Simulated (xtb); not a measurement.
CH8FNSi2, SMILES C([SiH2]N)[SiH2]F. All values are semi-empirical tight-binding results from xtb (GFN2-xTB unless named), good for trends rather than for accurate numbers. The structure is a stationary point at GFN2-xTB. The structure was generated by enumeration, and PubChem lists no compound with its InChIKey, so it may never have been made. One conformer was computed; it need not be the lowest.

Computed properties:
| Item | Result |
|---|---|
| orbital gap | 5.76 eV |
| dipole moment | 2.97 D |
| zero-point energy | 54.8 kcal/mol |
| G − E(el) at 298.15 K (modified RRHO) | 33.8 kcal/mol |
| static polarisability (D4 model) | 81.9 bohr³ |
| solvation energy, GFN2-xTB/ALPB(water) | -2.6 kcal/mol |
| solvation energy, GFN2-xTB/ALPB(benzene) | -3.0 kcal/mol |
